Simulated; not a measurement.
Spin polarisation of the 6d4 shell in Bh3+. Start: [Rn] 5f14 6d(up 2, down 2); electrons of 6d are moved from spin down to spin up, other shells keep equal spins. Calculated with a radial shooting solver on a logarithmic mesh with Libxc functionals: scalar-relativistic Kohn-Sham, PBE, spin-polarised, spherical densities, point nucleus.

moment (Bohr magnetons)  E - E(0) (eV)  e(6d up) (eV)  e(6d down) (eV)  5f down minus up (eV)  6p down minus up (eV)
0                                0.000        -30.838          -30.838                  0.000                  0.000
1                               -0.180        -31.180          -30.459                  0.124                  0.520
2                               -0.720        -31.486          -30.045                  0.249                  1.044
3                               -1.620        -31.758          -29.596                  0.375                  1.574
4                               -2.886        -31.995          -29.062                  0.504                  2.111

At moment 4 the spin-polarisation energy is -2.886 eV and the 6d exchange splitting 2.933 eV, that is 0.733 eV per Bohr magneton; E = -I m^2/4 would give I = 0.722 eV.

Cost: 5 timed runs behind this took 0.44 to 0.54 s of wall time each (median 0.53 s), on one thread (processor not recorded).
